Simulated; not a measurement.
U, configuration [Rn] 5f3 6d1 7s2. Method: Dirac Kohn-Sham, PBEsol, spin-unpolarised, spherical densities, finite nucleus; open shells are shared between the two j in proportion to 2j + 1; Fermi nuclear charge, rms radius 5.8571 fm; computed with a radial shooting solver on a logarithmic mesh with Libxc functionals.

Unscreened Slater integrals over Kohn-Sham orbitals (cm^-1). Large and small components are both included. Empty in this configuration: 7p1/2.

\begin{tabular}{lr}
integral & value \\ \hline
F0(6d5/2,6d5/2) & 59396 \\
F2(6d5/2,6d5/2) & 29954 \\
F4(6d5/2,6d5/2) & 19422 \\
F0(6d5/2,6d3/2) & 61351 \\
F2(6d5/2,6d3/2) & 30956 \\
G2(6d5/2,6d3/2) & 30880 \\
G4(6d5/2,6d3/2) & 20062 \\
F0(6d5/2,5f7/2) & 74994 \\
F2(6d5/2,5f7/2) & 24270 \\
F4(6d5/2,5f7/2) & 13059 \\
G1(6d5/2,5f7/2) & 17003 \\
G3(6d5/2,5f7/2) & 11726 \\
G5(6d5/2,5f7/2) & 8560.8 \\
F0(6d5/2,5f5/2) & 75426 \\
F2(6d5/2,5f5/2) & 23737 \\
F4(6d5/2,5f5/2) & 12605 \\
G1(6d5/2,5f5/2) & 15709 \\
G3(6d5/2,5f5/2) & 11015 \\
G5(6d5/2,5f5/2) & 8088.7 \\
F0(6d5/2,7p1/2) & 43532 \\
G3(6d5/2,7p1/2) & 11172 \\
F0(6d3/2,6d3/2) & 63513 \\
F2(6d3/2,6d3/2) & 32226 \\
F0(6d3/2,5f7/2) & 79190 \\
F2(6d3/2,5f7/2) & 27025 \\
G3(6d3/2,5f7/2) & 13631 \\
G5(6d3/2,5f7/2) & 9931.9 \\
F0(6d3/2,5f5/2) & 79693 \\
F2(6d3/2,5f5/2) & 26501 \\
G1(6d3/2,5f5/2) & 18534 \\
G3(6d3/2,5f5/2) & 12880 \\
F0(6d3/2,7p1/2) & 44177 \\
G1(6d3/2,7p1/2) & 15083 \\
F0(5f7/2,5f7/2) & 132590 \\
F2(5f7/2,5f7/2) & 63840 \\
F4(5f7/2,5f7/2) & 40975 \\
F6(5f7/2,5f7/2) & 29826 \\
F0(5f7/2,5f5/2) & 134830 \\
F2(5f7/2,5f5/2) & 65070 \\
F4(5f7/2,5f5/2) & 41808 \\
G2(5f7/2,5f5/2) & 65002 \\
G4(5f7/2,5f5/2) & 41774 \\
G6(5f7/2,5f5/2) & 30425 \\
F0(5f7/2,7p1/2) & 47853 \\
G4(5f7/2,7p1/2) & 2201.6 \\
F0(5f5/2,5f5/2) & 137170 \\
F2(5f5/2,5f5/2) & 66403 \\
F4(5f5/2,5f5/2) & 42721 \\
F0(5f5/2,7p1/2) & 47971 \\
G2(5f5/2,7p1/2) & 2367.8 \\
F0(7p1/2,7p1/2) & 37169 \\
\end{tabular}

Timing: the calculation behind this took 0.27 s of wall time on one thread (processor not recorded).
